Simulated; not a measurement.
The mendelevium ion Md68+, 33 electrons, occupied as [Ar] 3d10 4s2 4p3. All-electron calculation, scalar-relativistic Kohn-Sham, SCAN, spin-polarised, spherical densities, finite nucleus; open shells are filled with parallel spins first (spin-orbit coupling, left out, can overturn this in heavy ions); meta-GGA in the generalised Kohn-Sham scheme; Fermi nuclear charge, rms radius 5.89 fm (estimated from 0.836 A^(1/3) + 0.57 fm). Program: a radial shooting solver on a logarithmic mesh with Libxc functionals.

Unscreened Slater integrals over Kohn-Sham orbitals (cm^-1). They are taken over the spin-up orbitals.

F0(4p,4p): 744030
F2(4p,4p): 383660
F0(4p,4s): 763410
G1(4p,4s): 505150
F0(4p,3d): 937630
F2(4p,3d): 280380
G1(4p,3d): 90367
G3(4p,3d): 92563
F0(4p,3p): 922990
F2(4p,3p): 297340
G0(4p,3p): 82460
G2(4p,3p): 98305
F0(4s,4s): 785660
F0(4s,3d): 975260
G2(4s,3d): 100090
F0(4s,3p): 959190
G1(4s,3p): 102410
F0(3d,3d): 1658100
F2(3d,3d): 851750
F4(3d,3d): 549720
F0(3d,3p): 1557200
F2(3d,3p): 748520
G1(3d,3p): 814730
G3(3d,3p): 540740
F0(3p,3p): 1501200
F2(3p,3p): 745550

Derived for the open shells (J is the average intra-shell exchange parameter used in DFT+U). 4p: J = F2/5 = 76730 cm^-1.

Cost: the calculation behind this took 0.25 s of wall time on one thread (processor not recorded).
